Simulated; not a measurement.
Ag IV, 44 electrons, occupied as [Kr] 4d8.

All-electron calculation, Dirac Kohn-Sham, PBEsol, spin-unpolarised, spherical densities, point nucleus; open shells fill j = l - 1/2 first. Program: a radial shooting solver on a logarithmic mesh with Libxc functionals.

Energy parts (hartree):
total: -5312.30080
kinetic: 5559.41766
electron-nucleus: -12823.96279
Hartree: 2097.88604
exchange-correlation: -145.64171

Orbitals (lengths in bohr, moments of r in powers of bohr):
orbital,occ.,eigenvalue (hartree),<r^2>
1s1/2,2,-931.2573,0.001309
2s1/2,2,-138.3276,0.02142
2p1/2,2,-128.6676,0.01600
2p3/2,4,-122.2301,0.01733
3s1/2,2,-26.53185,0.1555
3p1/2,2,-22.68987,0.1509
3p3/2,4,-21.55340,0.1600
3d3/2,4,-14.74715,0.1409
3d5/2,6,-14.51815,0.1437
4s1/2,2,-4.90438,0.9290
4p1/2,2,-3.68478,1.069
4p3/2,4,-3.49228,1.135
4d3/2,4,-1.61974,1.820
4d5/2,4,-1.59507,1.859
5s1/2,0,-1.15007,6.052
5p1/2,0,-0.88033,8.033
5p3/2,0,-0.85648,8.430

The highest occupied level is 4d5/2 at -43.404 eV. For comparison, the ionisation energy in NIST's Atomic Spectra Database is 49 eV (theoretical). In exact Kohn-Sham theory the highest level is minus the ionisation energy, but local and semilocal functionals leave it too shallow, through self-interaction and a potential that decays too fast; potentials with the right tail come closer. The density falls to 0.001 e/bohr^3 at r = 3.07 bohr.

Beside tabulated values, note that spin-unpolarised runs miss the spin-polarisation part of the exchange energy of open shells.

Cost: the run behind this took 0.17 s (wall time) on one thread (processor not recorded).
